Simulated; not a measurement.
All-electron atom: Fr in [Rn] 7s1.

Method: Dirac Kohn-Sham, PBE, spin-unpolarised, spherical densities, point nucleus; computed with a radial shooting solver on a logarithmic mesh with Libxc functionals.

Energy parts (eV):
| part | energy |
|---|---|
| total | -662019.10 |
| kinetic | 789968.60 |
| electron-nucleus | -1691136.99 |
| Hartree | 250932.07 |
| exchange-correlation | -11782.78 |

Orbitals (lengths in bohr, moments of r in powers of bohr; r(90%) holds 90 % of the orbital's charge):
orbital  occ.  eigenvalue (eV)  r(90%)
1s1/2       2        -101211.4  0.0272
2s1/2       2        -18495.82  0.0968
2p1/2       2        -17797.50  0.0843
2p3/2       4        -14887.26  0.0970
3s1/2       2        -4561.231   0.236
3p1/2       2        -4245.415   0.227
3p3/2       4        -3585.020   0.251
3d3/2       4        -3076.542   0.226
3d5/2       6        -2939.000   0.233
4s1/2       2        -1103.232   0.501
4p1/2       2        -963.6741   0.507
4p3/2       4        -796.6184   0.557
4d3/2       4        -571.9588   0.572
4d5/2       6        -540.8938   0.587
4f5/2       6        -247.2346   0.618
4f7/2       8        -239.6167   0.626
5s1/2       2        -220.7429    1.06
5p1/2       2        -169.5816    1.13
5p3/2       4        -133.8093    1.25
5d3/2       4         -60.1987    1.50
5d5/2       6         -55.2369    1.55
6s1/2       2         -28.2539    2.54
6p1/2       2         -15.5527    3.01
6p3/2       4         -11.0032    3.46
7s1/2       1          -2.1719    8.23

The highest occupied level is 7s1/2 at -2.172 eV. For comparison, the ionisation energy in NIST's Atomic Spectra Database is 4.073 eV (measured). In exact Kohn-Sham theory the highest level is minus the ionisation energy, but local and semilocal functionals leave it too shallow, through self-interaction and a potential that decays too fast; potentials with the right tail come closer. Summed over all electrons, <r^2> = 101.1 bohr^2, which gives a Langevin (diamagnetic) susceptibility term of -80 x 10^-6 cm^3/mol. The density falls to 0.001 e/bohr^3 at r = 4.91 bohr.

Beside tabulated values, note that spin-unpolarised runs miss the spin-polarisation part of the exchange energy of open shells.

Time and hardware: the run behind this took 0.27 s (wall time) on one thread (processor not recorded).
